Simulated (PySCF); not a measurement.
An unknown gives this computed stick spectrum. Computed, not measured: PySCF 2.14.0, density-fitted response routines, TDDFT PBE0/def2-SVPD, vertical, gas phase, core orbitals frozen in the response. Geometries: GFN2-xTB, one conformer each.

| state | ν̃ (cm⁻¹) | f | main configurations (H = HOMO, L = LUMO) |
| --- | --- | --- | --- |
| S1 | 53630 | 0.019 | H→L (70%), H→L+1 (19%) |
| S2 | 55940 | 0.0068 | H-1→L (82%) |
| S3 | 57580 | 0.0046 | H-2→L (43%), H→L+1 (16%), H-2→L+1 (12%) |
| S4 | 57890 | 0.015 | H→L+1 (42%), H→L (15%), H-2→L (11%) |
| S5 | 59790 | 0.089 | H-3→L (79%) |
| S6 | 61100 | 0.0049 | H→L+2 (73%) |
| S7 | 61710 | 0.010 | H-1→L+1 (48%), H-2→L (20%), H→L+2 (10%) |
| S8 | 62650 | 0.0022 | H-2→L+1 (50%), H-1→L+1 (9%) |

Triplets computed (Tamm–Dancoff): 6.01, 6.49, 6.68 eV.

**Question.** Which candidate is it?
A. `C=COC(=O)CCC`
B. `CO[SiH2]C[SiH2]CCl`
C. `CC(=O)O[C@@H]1C[C@@H]1C`
D. `CO[Si@H](CCl)[SiH2]C`

**Answer.** B. Its S1, at 6.65 eV, is the highest among the candidates; the nearest of the others has S1 at 6.05 eV. S1 is HOMO→LUMO (70%), HOMO→LUMO+1 (19%). Löwdin shares by element: HOMO chlorine 54%, carbon 20% or more, silicon 11% or more; LUMO silicon 25%, chlorine 14%, carbon 8% or more (atoms not listed hold the other 53%). At the same level the other candidates give, for their lowest levels:
- `C=COC(=O)CCC`: 5.80 eV (f 0.001); 6.29 eV (f 0.360); 7.08 eV (f 0.030); 7.57 eV (f 0.188); 7.60 eV (f 0.017); T1 4.23 eV; HOMO -7.45, LUMO -0.46 eV
- `CC(=O)O[C@@H]1C[C@@H]1C`: 5.97 eV (f 0.001); 7.03 eV (f 0.170); 7.33 eV (f 0.023); 7.62 eV (f 0.039); 7.65 eV (f 0.007); T1 5.45 eV; HOMO -7.74, LUMO 0.27 eV
- `CO[Si@H](CCl)[SiH2]C`: 6.05 eV (f 0.013); 6.36 eV (f 0.026); 6.64 eV (f 0.012); 6.67 eV (f 0.016); 6.91 eV (f 0.015); T1 5.42 eV; HOMO -7.73, LUMO -0.38 eV

The values belong to the conformer `[CH3:1][O:2][SiH2:3][CH2:4][SiH2:5][CH2:6][Cl:7]`: C1–O2–Si3–C4 177°, O2–Si3–C4–Si5 40°, Si3–C4–Si5–C6 49°, C4–Si5–C6–Cl7 57°.

Without π bonds the low states may be Rydberg-like; a valence basis with one diffuse set may place them up to an eV too high.

Timing: 4 timed runs behind this (TDDFT PBE0/def2-SVPD; inputs of 18 atoms) needed 44 s to 2 min of wall time each, on one thread of Arm Neoverse N1 or Arm Neoverse V1 (where recorded). Some hosts were shared, so the times are rough.
